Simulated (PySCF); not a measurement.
Molfile (atoms numbered from 1):
```
C6H11GeNSi
     RDKit          3D

 20 20  0  0  0  0  0  0  0  0999 V2000
    2.0145   -0.6146    0.5558 Ge  0  0  0  0  0  4  0  0  0  0  0  0
    1.8402   -0.1856   -1.3505 C   0  0  0  0  0  0  0  0  0  0  0  0
    0.2168   -0.7317   -2.1215 Si  0  0  0  0  0  4  0  0  0  0  0  0
   -1.2384   -0.0439   -1.1396 C   0  0  0  0  0  0  0  0  0  0  0  0
   -1.7672    1.2272   -1.3986 C   0  0  0  0  0  0  0  0  0  0  0  0
   -2.8048    1.7123   -0.6027 C   0  0  0  0  0  0  0  0  0  0  0  0
   -3.3363    1.0308    0.4085 N   0  0  0  0  0  0  0  0  0  0  0  0
   -2.8424   -0.1782    0.6604 C   0  0  0  0  0  0  0  0  0  0  0  0
   -1.8072   -0.7557   -0.0751 C   0  0  0  0  0  0  0  0  0  0  0  0
    1.0847    0.2826    1.3901 H   0  0  0  0  0  0  0  0  0  0  0  0
    3.4705   -0.4029    1.0126 H   0  0  0  0  0  0  0  0  0  0  0  0
    1.6274   -2.0881    0.7942 H   0  0  0  0  0  0  0  0  0  0  0  0
    1.9616    0.9037   -1.4698 H   0  0  0  0  0  0  0  0  0  0  0  0
    2.6726   -0.6664   -1.8910 H   0  0  0  0  0  0  0  0  0  0  0  0
    0.1331   -2.2248   -2.1023 H   0  0  0  0  0  0  0  0  0  0  0  0
    0.1133   -0.2466   -3.5332 H   0  0  0  0  0  0  0  0  0  0  0  0
   -1.3837    1.8430   -2.2173 H   0  0  0  0  0  0  0  0  0  0  0  0
   -3.2275    2.7053   -0.7971 H   0  0  0  0  0  0  0  0  0  0  0  0
   -3.2946   -0.7262    1.4957 H   0  0  0  0  0  0  0  0  0  0  0  0
   -1.4550   -1.7578    0.1863 H   0  0  0  0  0  0  0  0  0  0  0  0
  1  2  1  0
  2  3  1  0
  3  4  1  0
  4  5  2  0
  5  6  1  0
  6  7  2  0
  7  8  1  0
  8  9  2  0
  9  4  1  0
  1 10  1  0
  1 11  1  0
  1 12  1  0
  2 13  1  0
  2 14  1  0
  3 15  1  0
  3 16  1  0
  5 17  1  0
  6 18  1  0
  8 19  1  0
  9 20  1  0
M  END
```

Geometry: PBE0-D3(BJ)/def2-SVP; GIAO absolute shieldings from PySCF 2.14, gas phase, non-relativistic, averaged over equivalent atoms.

At KT3/pcSseg-1 (239 basis functions, 61 s wall time on 1 thread of an Arm Neoverse V2, shared host):
```
      atoms  σ (ppm)
        Ge1   1539.9
      C6/C8     40.2
         C4     49.5
      C5/C9     58.8
         C2    190.8
        Si3    397.6
         N7    -71.5
    H18/H19    22.86
    H17/H20    24.28
    H15/H16    26.69
H10/H11/H12    27.72
    H13/H14    31.24
```

Predict the values at PBE0/pcSseg-1 on the same geometry.

Answers


| atoms | σ at PBE0/pcSseg-1 | change |
| --- | --- | --- |
| Ge1 | 1551.5 | +11.6 |
| C6/C8 | 29.1 | -11.1 |
| C4 | 37.6 | -11.9 |
| C5/C9 | 49.4 | -9.4 |
| C2 | 195.4 | +4.6 |
| Si3 | 382.6 | -15.0 |
| N7 | -100.7 | -29.2 |
| H18/H19 | 22.48 | -0.38 |
| H17/H20 | 23.89 | -0.39 |
| H15/H16 | 26.47 | -0.22 |
| H10/H11/H12 | 27.53 | -0.19 |
| H13/H14 | 31.27 | +0.03 |

The largest change is at N7 (pyridine-type ring nitrogen). Cost: 239 basis functions, 65 s wall time on 1 thread of an Arm Neoverse V2, shared host. The order of the carbon signals is the same at both levels.

Relativistic effects, spin–orbit coupling among them, are left out; they matter for Ge and for the light atoms bonded to it.
